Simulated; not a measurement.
Values are calculated unless marked as measured or tabulated.
Minus the highest occupied eigenvalue as an estimate of the ionisation energy, Ac40+ to Ac59+. The LB94 potential has the -1/r tail that LDA and GGA lack but no energy functional. Level of theory: scalar-relativistic Kohn-Sham, LB94 model potential, spin-polarised, spherical densities, finite nucleus; open shells are filled with parallel spins first (spin-orbit coupling, left out, can overturn this in heavy ions); Fermi nuclear charge, rms radius 5.6697 fm (a radial shooting solver on a logarithmic mesh with Libxc functionals).

species      configuration     HOMO  -e(HOMO) (eV)  <r> (bohr)  IE, NIST (eV)    kind
Ac40+        [Kr] 4d10 4f3    4f up         1802.1       0.320           1820  theory
Ac41+        [Kr] 4d10 4f2    4f up         1872.4       0.317           1900  theory
Ac42+        [Kr] 4d10 4f1    4f up         1943.6       0.314           1970  theory
Ac43+            [Kr] 4d10       4d         2314.6       0.336           2298  theory
Ac44+             [Kr] 4d9  4d down         2382.2       0.334           2362  theory
Ac45+             [Kr] 4d8  4d down         2450.4       0.331           2430  theory
Ac46+             [Kr] 4d7  4d down         2519.1       0.329           2503  theory
Ac47+             [Kr] 4d6  4d down         2588.5       0.327           2572  theory
Ac48+             [Kr] 4d5    4d up         2668.2       0.326           2639  theory
Ac49+             [Kr] 4d4    4d up         2739.0       0.324           2762  theory
Ac50+             [Kr] 4d3    4d up         2810.3       0.322           2833  theory
Ac51+             [Kr] 4d2    4d up         2882.3       0.320           2908  theory
Ac52+             [Kr] 4d1    4d up         2954.8       0.318           2980  theory
Ac53+                 [Kr]       4p         3339.2       0.319           3264  theory
Ac54+    [Ar] 3d10 4s2 4p5  4p down         3412.1       0.318           3334  theory
Ac55+    [Ar] 3d10 4s2 4p4  4p down         3485.5       0.316           3409  theory
Ac56+    [Ar] 3d10 4s2 4p3    4p up         3565.7       0.315           3479  theory
Ac57+    [Ar] 3d10 4s2 4p2    4p up         3639.9       0.313           3811  theory
Ac58+    [Ar] 3d10 4s2 4p1    4p up         3714.8       0.312           3893  theory
Ac59+        [Ar] 3d10 4s2       4s         4130.8       0.299           4093  theory

Reference values: NIST Atomic Spectra Database (exp. = measured, semi-emp. = semi-empirical, theory = theoretical value adopted there). Open shells are spherical and high-spin; term and fine-structure splittings are not resolved. Spin-orbit splitting is averaged out at the scalar-relativistic level.

Run times: 20 timed runs behind this took 0.16 to 0.22 s of wall time each (median 0.18 s), on one thread (processor not recorded).
